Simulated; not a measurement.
Family: H-ended zinc-blende AlN [110] rods of face-fused cages. All species are isolated molecules in the gas phase. Each species was relaxed from one start; no search for lower structures was made at this level. All members: neutral, multiplicity 1. Level: PBE-D3(BJ)/def2-SVP.  The removal energy is E(N − 1 electrons) − E(N electrons) at the parent's geometry; ε(HOMO) is measured against the vacuum level.

```json
[
 {"species": "Al23N23H52 rod of 10 cages", "−ε(HOMO) (eV)": "4.21", "vertical ionisation energy (Delta-SCF) (eV)": "6.04"},
 {"species": "Al19N19H44 rod of 8 cages", "−ε(HOMO) (eV)": "4.47", "vertical ionisation energy (Delta-SCF) (eV)": "withheld"},
 {"species": "Al15N15H36 rod of 6 cages", "−ε(HOMO) (eV)": "4.74", "vertical ionisation energy (Delta-SCF) (eV)": "6.67"},
 {"species": "Al11N11H28 rod of 4 cages", "−ε(HOMO) (eV)": "5.38", "vertical ionisation energy (Delta-SCF) (eV)": "7.22"},
 {"species": "Al7N7H20 rod of 2 cages", "−ε(HOMO) (eV)": "5.77", "vertical ionisation energy (Delta-SCF) (eV)": "7.64"}
]
```

Problem. Fit vertical ionisation energy (Delta-SCF) = a + b·x to the 4 complete rows by least squares, with x = −ε(HOMO) in eV. Give a, b and the rms residual, and predict the withheld value.

Solution. Means of the 4 rows: x̄ = 5.025, ȳ = 6.8925 eV. Σ(x − x̄)² = 1.4265 and Σ(x − x̄)(y − ȳ) = 1.4313, so b = 1.003 and a = ȳ − b·x̄ = 1.852 eV. The rms residual is 0.039 eV. At x = 4.47 the line gives 6.34 eV. The run for Al19N19H44 rod of 8 cages gave 6.33 eV, so the line is off by 0.01 eV, within twice the rms residual.

Codes: unnamed code.
